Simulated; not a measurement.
Abstraction of F: C2H2F2Si + GaHF → C2H2FSi + GaHF2

Species: C2H2F2Si `C#C[SiH](F)F`, singlet; GaHF `[F][GaH]`, doublet; C2H2FSi `C#C[SiH]F`, doublet; GaHF2 `[F][GaH][F]`, singlet. A radical takes F: the energy is the difference in strength between the Si–F bond broken and the Ga–F bond made.

Shapes, held fixed at every level: PBE0-D4/def2-TZVP. Programs: an electronic-structure code. The zero-point and thermal change to 298 K, harmonic and unscaled (PBE0-D4/def2-TZVP), is -1.1 kJ/mol.

Task: Estimate ΔH(298 K) of this reaction.

Result: The highest level, CCSD(T)/def2-TZVPP, gives ΔH(298 K) = +119.7 kJ/mol; the levels span +97.1 to +133.6. The column of differences is taken from that level and isn't an error. No measured value is set beside it here. Spin contamination: C2H2FSi (⟨S²⟩ up to 0.82). Open shells run unrestricted. Relativity is left out for Ga. Outer-core shells of Ga are correlated, in sets that cover them unevenly. Core time is wall time times threads, on shared x86 and Arm servers, and rough.

| level | kind | ΔH(298 K) (kJ/mol) | less CCSD(T)/def2-TZVPP | core time (sum over the molecules) |
| --- | --- | --- | --- | --- |
| MP2/def2-TZVPP | perturbation theory | +129.5 | +9.8 | – |
| B3LYP-D4/def2-TZVPP | global hybrid | +125.5 | +5.8 | 30 s |
| BHLYP-D4/def2-TZVPP | global hybrid | +131.3 | +11.6 | 27 s |
| PBE0-D4/def2-TZVPP | global hybrid | +117.8 | -1.9 | 24 s |
| wB97M-V/def2-TZVPP | range-separated hybrid | +133.6 | +13.9 | 91 s |
| CCSD/def2-SVP | coupled cluster or CI | +97.1 | -22.6 | – |
| CCSD(T)/def2-TZVPP | coupled cluster or CI | +119.7 | 0.0 | 7.6 min |

Run times: 28 timed runs behind this (inputs of 3 to 7 atoms) took 0.55 s to 3.1 min of wall time each (median 4.9 s), on 2 to 4 threads of Arm Neoverse V2 (where recorded). For example: CCSD(T)/def2-SVP single point (4 runs), 0.55 to 8.5 s each; PBE0-D4/def2-TZVP vibrational analysis (4 runs), 9 s to 2.3 min each. The times give a sense of scale, and aren't a controlled comparison. Some hosts were shared, so the times are rough. The program was a development build.
